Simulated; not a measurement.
Results of a calculation; reference values are marked as such.
Cf, configuration [Rn] 5f10.5 7s1.5 (fractional occupations, a model configuration). Level of theory: scalar-relativistic Kohn-Sham, BLYP, spin-polarised, spherical densities, point nucleus; open shells are filled with parallel spins first (spin-orbit coupling, left out, can overturn this in heavy ions) (a radial shooting solver on a logarithmic mesh with Libxc functionals).

Normalised radial functions P(r) = r R(r), r in bohr:

```
   r/bohr * 7s up, o 5f down (the largest magnitude, 0.919, reaches the edge; | marks zero, & curves that meet)
  0.00115                             o*
 0.001596                             o*
 0.002198                             o*
 0.003051                             o*
 0.004202                             o*
 0.005833                             o*
 0.008033                             o*
  0.01115                             &
  0.01536                             &
  0.02115                            *o
  0.02936                           * o
  0.04043                            *|o
  0.05612                             * o
  0.07729                             | * o
   0.1073                             | *    o
   0.1478                             *           o
   0.2051                          *  |              o
   0.2825                           * |          o
   0.3921                            o|  *
     0.54            o                |   *
   0.7496  o                       *  |
    1.032  o                   *      |
    1.433         o                *  |
    1.973                o            |      *
     2.74                      o      |              *
    3.773                         o   |               *
    5.237                           o |          *
    7.212                            o|    *
    10.01                             o*
    13.79                             &
```

7s up: eigenvalue -3.587 eV, 6 radial nodes at r = 0.0136, 0.0569, 0.147, 0.319, 0.671, 1.57 bohr, <r> = 4.04 bohr, 90 % of the charge inside 6.04 bohr. 5f down: eigenvalue -0.615 eV, 1 radial node at r = 0.384 bohr, <r> = 1.29 bohr, 90 % of the charge inside 2.16 bohr.

Cost: the calculation behind this needed 0.84 s (wall time) on one thread (processor not recorded).
